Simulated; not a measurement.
Calculated with an electronic-structure code (gas phase, PBE0-D4/def2-TZVP geometries, no zero-point term in ΔE). CCSD(T)/CBS is the MP2 limit (def2-TZVPP, def2-QZVPP) plus CCSD(T) − MP2 in def2-TZVPP, frozen cores. This one scheme is used for every species. DFT in def2-TZVPP. B3LYP here is the variant with VWN-RPA as its local correlation; programs differ in this. Each species was taken in one conformer, which may not be the lowest.

Reaction (formal exchange of groups at a C–C bond): `CC(=N)F` + `CC1N[SiH2]1` → `C[C@H]1N[Si@H]1C` + `N=CF`

`CC(=N)F`:

```xyz
8

C     0.409   -0.724    0.010
C    -0.351    0.519    0.312
N    -0.749    1.451   -0.414
F    -0.629    0.594    1.622
H     0.640   -0.797   -1.051
H     1.338   -0.736    0.585
H    -0.174   -1.596    0.316
H    -0.484    1.289   -1.381
```

`CC1N[SiH2]1`:

```xyz
11

C    -0.305   -0.775    1.272
C    -0.377   -0.277   -0.145
N    -0.399    1.209   -0.302
Si    0.971    0.524   -1.099
H     0.458   -0.236    1.838
H    -1.261   -0.632    1.786
H    -0.061   -1.840    1.298
H    -1.106   -0.813   -0.758
H    -1.201    1.597   -0.777
H     0.985    0.377   -2.574
H     2.296    0.867   -0.539
```

`C[C@H]1N[Si@H]1C`:

```xyz
14

C    -0.575    0.978    1.563
C     0.591    0.235    0.969
N     0.359   -1.225    0.717
Si    0.744   -0.399   -0.747
C    -0.571   -0.305   -2.052
H    -1.500    0.754    1.027
H    -0.727    0.698    2.611
H    -0.409    2.058    1.520
H     1.540    0.465    1.457
H     0.964   -1.866    1.209
H     2.115   -0.524   -1.305
H    -1.551   -0.166   -1.592
H    -0.382    0.526   -2.736
H    -0.596   -1.227   -2.640
```

`N=CF`:

Cartesian coordinates in Å:
```
N -0.919 0.259 0.004
C 0.276 -0.039 0.161
F 0.841 0.087 1.357
H -1.200 0.108 -0.961
H 1.003 -0.416 -0.561
```

| level | ΔE (kcal/mol) | difference from CCSD(T)/CBS |
| --- | --- | --- |
| PBE-D4 | -5.1 | 0.1 |
| PBE0-D4 | -5.0 | 0.2 |
| B3LYP-D4 | -5.1 | 0.1 |
| ωB97X-V | -4.5 | 0.7 |
| ωB97M-V | -5.2 | 0.0 |
| PBE | -4.6 | 0.6 |
| r2SCAN | -4.6 | 0.6 |
| PBE0 | -4.5 | 0.7 |
| HF/def2-TZVPP | -3.4 | 1.8 |
| MP2/def2-TZVPP | -5.6 | -0.4 |
| CCSD/def2-TZVPP | -5.0 | 0.2 |
| CCSD(T)/def2-TZVPP | -5.1 | 0.1 |
| HF/def2-QZVPP | -3.4 | 1.8 |
| MP2/def2-QZVPP | -5.7 | -0.5 |
| HF/CBS(def2) | -3.4 | 1.8 |
| MP2/CBS(def2) | -5.7 | -0.5 |
| CCSD(T)/CBS | -5.2 | 0 |

Largest T1 diagnostic among the species: 0.013.

In def2-TZVPP, CCSD(T) changes the Hartree–Fock value by −1.7 kcal/mol (the triples alone add −0.1 kcal/mol) and MP2 changes it by −2.2 kcal/mol.

CCSD(T)/CBS has its own doubt, a few kJ/mol and more with outer-core shells, so smaller differences from it don't rank the levels.

Wall times of runs on species here (5 to 14 atoms): PBE-D4/def2-TZVPP single point (4 runs), 0.8 to 3.9 s each on 2 to 4 threads; B3LYP-D4/def2-TZVPP single point (4 runs), 0.95 to 6.5 s each on 2 to 4 threads; B97M-V/def2-TZVPP single point (3 runs), 2.3 to 15 s each on 2 threads; PBE0-D4/def2-TZVP relaxation (4 runs), 7 to 36 s each on 2 to 4 threads; PBE0-D4/def2-TZVP vibrational analysis (3 runs), 18 s to 3.3 min each on 2 threads; CCSD(T)/def2-QZVPP single point, 5.7 min on 2 threads. They ran on Arm Neoverse V1 or Arm Neoverse V2. The hosts were shared, and the program was a development build.
